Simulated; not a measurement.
Consider the substitution at a C–C bond: `CC[Si](F)(F)F` + `N[SiH2]CCl` → `CN[SiH2]CCl` + `C[Si](F)(F)F`.

Program: an electronic-structure code. Geometries: PBE0-D4/def2-TZVP. ΔE: electronic, gas phase. CCSD(T)/CBS adds triple-zeta CCSD(T) − MP2 to the extrapolated MP2 energy (def2 sets, frozen cores). DFT in def2-TZVPP. B3LYP here is the variant with VWN-RPA as its local correlation; programs differ in this. Each species was taken in one conformer, which may not be the lowest.

`CC[Si](F)(F)F`:

Cartesian coordinates in Å:
```
C 0.141 -1.199 -0.765
C -0.336 0.242 -0.578
Si 0.081 0.949 1.063
F -0.565 0.116 2.241
F -0.428 2.437 1.212
F 1.641 0.962 1.316
H -0.130 -1.574 -1.754
H -0.306 -1.866 -0.024
H 1.226 -1.277 -0.667
H 0.098 0.897 -1.341
H -1.421 0.312 -0.703
```

`N[SiH2]CCl`:

Z-matrix (Å, degrees):
```
Si
C 1 1.888
N 1 1.711 2 115.1
H 1 1.488 2 107.2 3 -119.6
H 1 1.484 2 106.4 3 121.2
Cl 2 1.790 1 108.7 3 -57.7
H 2 1.092 1 112.3 3 -176.3
H 2 1.091 1 112.6 3 60.9
H 3 1.007 1 120.0 2 64.3
H 3 1.007 1 120.4 2 -81.1
```

`CN[SiH2]CCl`:

Cartesian coordinates in Å:
```
C 1.669 -0.487 -0.802
N 0.279 -0.891 -0.771
Si -0.759 -0.580 0.550
C -1.131 1.246 0.859
Cl -1.855 1.962 -0.612
H 2.256 -1.155 -1.437
H 2.090 -0.551 0.205
H 1.819 0.540 -1.159
H -0.143 -0.951 -1.684
H -2.049 -1.265 0.293
H -0.106 -1.076 1.795
H -0.230 1.820 1.087
H -1.839 1.388 1.676
```

`C[Si](F)(F)F`:

Cartesian coordinates in Å:
```
C 0.850 0.439 -0.253
Si -0.720 -0.372 0.214
F -1.391 -1.099 -1.015
F -0.504 -1.461 1.337
F -1.771 0.666 0.771
H 1.562 -0.296 -0.633
H 0.678 1.186 -1.031
H 1.296 0.937 0.611
```

```
             level  ΔE (kcal/mol)  difference from CCSD(T)/CBS
            PBE-D4            5.9                         -0.7
         r2SCAN-D4            6.2                         -0.4
          B3LYP-D4            5.7                         -0.9
           ωB97X-V            6.0                         -0.6
            B2PLYP            6.1                         -0.5
               PBE            6.0                         -0.6
            r2SCAN            6.3                         -0.3
             B3LYP            5.8                         -0.8
    MP2/def2-TZVPP            6.7                          0.1
SCS-MP2/def2-TZVPP            6.3                         -0.3
   CCSD/def2-TZVPP            6.3                         -0.3
CCSD(T)/def2-TZVPP            6.3                         -0.3
     HF/def2-QZVPP            5.7                         -0.9
    MP2/def2-QZVPP            6.8                          0.2
      HF/CBS(def2)            5.7                         -0.9
    CCSD/CBS(def2)            6.6                          0.0
       CCSD(T)/CBS            6.6                            0
```

Largest T1 diagnostic among the species: 0.011.

CCSD(T)/CBS has its own doubt, a few kJ/mol and more with outer-core shells, so smaller differences from it don't rank the levels.

Wall times of runs on species here (8 to 13 atoms): PBE-D4/def2-TZVPP single point (4 runs), 1.6 to 3.4 s each; r2SCAN-D4/def2-TZVPP single point (4 runs), 2.8 to 6 s each; B3LYP-D4/def2-TZVPP single point (4 runs), 2.7 to 6.5 s each; MP2/def2-QZVPP single point (4 runs), 13 to 32 s each; PBE0-D4/def2-TZVP relaxation (4 runs), 15 to 42 s each; CCSD(T)/def2-TZVPP single point (4 runs), 39 s to 4.4 min each. They ran on 2 to 4 threads of various Arm Neoverse and Intel Xeon processors (where recorded). Some hosts were shared with other jobs. The program was a development build.
